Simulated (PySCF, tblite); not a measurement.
Isomers of C5H6NSi (doublet state), one GFN2-xTB conformer each. Single-point energies are computed at B3LYP/pcH-1 (PySCF, gas phase, no added dispersion term), electronic only. GFN2-xTB treats the open shell by occupation alone, and not every SCF solution was tested for stability.

| SMILES | GFN2-xTB relative energy (kJ/mol) |
| --- | --- |
| N#C[Si@H]1[CH]C=CC1 | 0.0 |
| N#C[Si@H]1C[C]=CC1 | 109.3 |
| N#C[Si]1CC=CC1 | 9.2 |

Problem. What does B3LYP/pcH-1 give for the same structures?

Solution. 
| SMILES | B3LYP/pcH-1 E (Eh) | B3LYP/pcH-1 (kJ/mol) | GFN2-xTB (kJ/mol) | point group |
| --- | --- | --- | --- | --- |
| N#C[Si@H]1[CH]C=CC1 | -538.36480 | 0.0 | 0.0 | – |
| N#C[Si]1CC=CC1 | -538.35479 | 26.3 | 9.2 | Cs |
| N#C[Si@H]1C[C]=CC1 | -538.32102 | 114.9 | 109.3 | – |

Both levels put the same isomer lowest; measured from each level's own lowest isomer, the values differ by up to 17.1 kJ/mol (N#C[Si]1CC=CC1: 9.2 against 26.3). 

Problem. What happens when harmonic zero-point energies from GFN2-xTB frequencies are added?

Solution. 
```json
{"SMILES": "N#C[Si@H]1[CH]C=CC1", "ZPE (kJ/mol)": "236.7", "electronic (kJ/mol)": "0.0", "with ZPE (kJ/mol)": "0.0"}
{"SMILES": "N#C[Si]1CC=CC1", "ZPE (kJ/mol)": "248.6", "electronic (kJ/mol)": "26.3", "with ZPE (kJ/mol)": "38.2"}
{"SMILES": "N#C[Si@H]1C[C]=CC1", "ZPE (kJ/mol)": "236.6", "electronic (kJ/mol)": "114.9", "with ZPE (kJ/mol)": "114.8"}
```

The zero-point energies span 12.0 kJ/mol. The order is unchanged.

Wall time of the runs with 13 atoms in the input: PySCF (3 runs), 57 to 81 s each. They ran on one thread of Arm Neoverse V1 or Arm Neoverse V2. The hosts were shared, so the times are rough.
